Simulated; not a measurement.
Two isomers of C2H7AlBF: A = `C[CH]([AlH2])BF`, B = `CC(F)[BH][AlH2]`.

Calculated with an electronic-structure code (gas phase, PBE0-D4/def2-TZVP geometries, no zero-point term in ΔE). CCSD(T)/CBS is the MP2 limit (def2-TZVPP, def2-QZVPP) plus CCSD(T) − MP2 in def2-TZVPP, frozen cores. DFT in def2-TZVPP. B3LYP here is the variant with VWN-RPA as its local correlation; programs differ in this. One conformer a species, not always the lowest. Close contacts that the SMILES don't draw, and that count in the energies: Al···F 2.07 Å in `CC(F)[BH][AlH2]`.

A:

```xyz
12

C    -0.807    0.681   -1.040
C    -0.291   -0.331   -0.018
Al    0.362    0.537    1.640
B     0.818   -1.294   -0.422
F     1.607   -1.017   -1.466
H     0.024    1.162   -1.560
H    -1.409    1.477   -0.593
H    -1.423    0.196   -1.801
H    -1.092   -0.912    0.472
H     0.725   -0.331    2.916
H     0.397    2.122    1.677
H     1.089   -2.290    0.195
```

B:

Z-matrix (Å, degrees):
```
C
C 1 1.506
H 1 1.092 2 111.6
H 1 1.092 2 108.5 3 -119.3
H 1 1.091 2 111.1 3 121.4
F 2 1.511 1 105.9 3 -69.6
B 2 1.560 1 117.7 3 45.3
H 2 1.095 1 111.9 3 -179.9
Al 6 2.068 2 95.0 1 122.1
H 7 1.193 2 119.3 1 65.8
H 9 1.593 6 103.8 2 119.5
H 9 1.594 6 103.2 2 -114.9
```

(1) Which is lower in electronic energy at CCSD(T)/CBS, and by how much? (An estimate is asked.)

(2) Give E(B) − E(A) in kJ/mol with CCSD/def2-TZVPP, PBE0-D4, B3LYP-D4, PBE-D4, ωB97M-V, CCSD(T)/def2-TZVPP, MP2/def2-TZVPP. (An estimate is asked.)

Largest T1 diagnostic: 0.012.

Results:

(1) The calculation gave: A, by 252.2 kJ/mol.

(2) The program gave: CCSD/def2-TZVPP 253.7, PBE0-D4 248.7, B3LYP-D4 248.6, PBE-D4 241.7, ωB97M-V 249.5, CCSD(T)/def2-TZVPP 253.2, MP2/def2-TZVPP 270.8. None reverses the order clearly.

From PBE to PBE0 (25 % exact exchange), in def2-TZVPP and without D4, E(B) − E(A) moves by +7.0 kJ/mol.

Wall times of runs on species here (12 atoms): PBE-D4/def2-TZVPP single point (2 runs), 1.9 to 2.9 s each; B3LYP-D4/def2-TZVPP single point (2 runs), 3.5 to 6 s each; B97M-V/def2-TZVPP single point, 7.5 s; MP2/def2-QZVPP single point (2 runs), 17 to 30 s each; PBE0-D4/def2-TZVP relaxation (2 runs), 31 to 33 s each; PBE0-D4/def2-TZVP vibrational analysis, 3.3 min. They ran on 4 threads of AMD EPYC 7R13. The hosts were shared with other jobs. The program was a development build.
